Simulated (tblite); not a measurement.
Species: C3H10OSeSi2.
Numbering: `[CH3:1][CH2:2][C:3](=[O:4])[SiH2:5][Se:6][SiH3:7]` (hydrogens: H8, H9, H10 on C1; H11, H12 on C2; H13, H14 on Si5; H15, H16, H17 on Si7)

Computed with GFN2-xTB (tblite), gas phase: L-BFGS steps from a force-field or distance-geometry start until the largest atomic force falls under 0.01 eV/Å.

Step 122: E = -605.7061 eV
```
atom  x, y, z in Å  |  force x, y, z in eV/Å
C1     -2.0810    0.7559    0.7269    0.018   0.047  -0.009
C2     -1.7934    0.0024   -0.5752   -0.020  -0.009  -0.014
C3     -0.3118   -0.2381   -0.6160   -0.052  -0.018   0.004
O4      0.4427    0.4949   -1.2209   -0.013   0.026   0.047
Si5     0.3855   -1.7075    0.4114    0.003   0.086  -0.001
Se6     2.2855   -0.8826    1.2621   -0.011  -0.005  -0.040
Si7     2.8328    0.7851   -0.3010    0.005  -0.053  -0.016
H8     -3.1543    0.8304    0.8868    0.033   0.014   0.001
H9     -1.6329    0.2428    1.5765   -0.053  -0.012  -0.020
H10    -1.6612    1.7598    0.6795   -0.029  -0.039  -0.005
H11    -2.1203    0.5980   -1.4304    0.035   0.004   0.017
H12    -2.3169   -0.9539   -0.5748   -0.002  -0.011   0.010
H13     0.5457   -2.8072   -0.5395    0.040  -0.017   0.007
H14    -0.5479   -2.0672    1.4725    0.014  -0.011   0.006
H15     1.9891    1.9538   -0.0970    0.009  -0.040   0.002
H16     2.9674    0.1494   -1.6015    0.011   0.030   0.029
H17     4.1637    1.0958    0.2297    0.012   0.009  -0.019
```

Step 123: E = -605.7071 eV
```
atom  x, y, z in Å  |  force x, y, z in eV/Å
C1     -2.0830    0.7561    0.7246    0.006   0.006  -0.005
C2     -1.7929    0.0008   -0.5756   -0.017  -0.009  -0.017
C3     -0.3116   -0.2367   -0.6123   -0.018  -0.004  -0.006
O4      0.4447    0.5000   -1.2110   -0.035   0.016   0.046
Si5     0.3849   -1.7067    0.4127   -0.015   0.057   0.009
Se6     2.2879   -0.8873    1.2551    0.015  -0.005  -0.015
Si7     2.8331    0.7844   -0.3019    0.024  -0.038  -0.005
H8     -3.1558    0.8273    0.8845    0.005   0.021  -0.002
H9     -1.6355    0.2452    1.5750   -0.037  -0.022  -0.003
H10    -1.6660    1.7594    0.6759   -0.011   0.004  -0.007
H11    -2.1169    0.5962   -1.4311    0.020   0.012  -0.004
H12    -2.3148   -0.9563   -0.5763   -0.005  -0.007   0.012
H13     0.5385   -2.8080   -0.5371    0.039  -0.019   0.002
H14    -0.5455   -2.0651    1.4774    0.016  -0.006   0.000
H15     1.9930    1.9535   -0.0921   -0.001  -0.024   0.008
H16     2.9663    0.1560   -1.6045    0.010   0.015   0.004
H17     4.1664    1.0931    0.2256    0.004   0.004  -0.017
```

Problem. Estimate the geometry and energy of step 124. (The exact step hangs on the optimiser's Hessian estimate; all steps are aligned on step 123, rigid shifts and turns removed.)

Solution. E = -605.7091 eV, largest force 0.073 eV/Å
```
atom  x, y, z in Å  |  force x, y, z in eV/Å
C1     -2.1033    0.7585    0.7123   -0.041  -0.045   0.008
C2     -1.7878   -0.0051   -0.5775   -0.022   0.002  -0.016
C3     -0.3052   -0.2265   -0.5900    0.010  -0.023   0.002
O4      0.4544    0.5235   -1.1665   -0.020   0.045   0.003
Si5     0.3845   -1.7051    0.4225   -0.018  -0.016   0.039
Se6     2.3261   -0.9330    1.2138    0.026  -0.006  -0.009
Si7     2.8437    0.7817   -0.3049    0.052  -0.033  -0.040
H8     -3.1790    0.7958    0.8706    0.034   0.036  -0.010
H9     -1.6428    0.2694    1.5690   -0.035  -0.009  -0.003
H10    -1.7176    1.7734    0.6524   -0.009  -0.002  -0.007
H11    -2.1015    0.5819   -1.4415   -0.007   0.020  -0.025
H12    -2.2979   -0.9690   -0.5821   -0.013   0.017   0.027
H13     0.4833   -2.8164   -0.5259    0.037   0.008   0.017
H14    -0.5286   -2.0415    1.5117    0.029   0.006  -0.022
H15     2.0151    1.9480   -0.0479   -0.014  -0.001   0.021
H16     2.9613    0.2001   -1.6319   -0.003   0.009   0.026
H17     4.1882    1.0765    0.2048   -0.006  -0.008  -0.010
```

The energy changes by -0.0020 eV. The first-order estimate −F·Δx gives -0.0031 eV and the mean of the old and new forces, exact on a quadratic surface, -0.0020 eV. The step makes an angle of 82° with the force vector and moves no atom by more than 0.072 Å.

The cost below is that of the whole relaxation. On an Arm Neoverse N1 with one thread (shared host), this took 4.1 s.
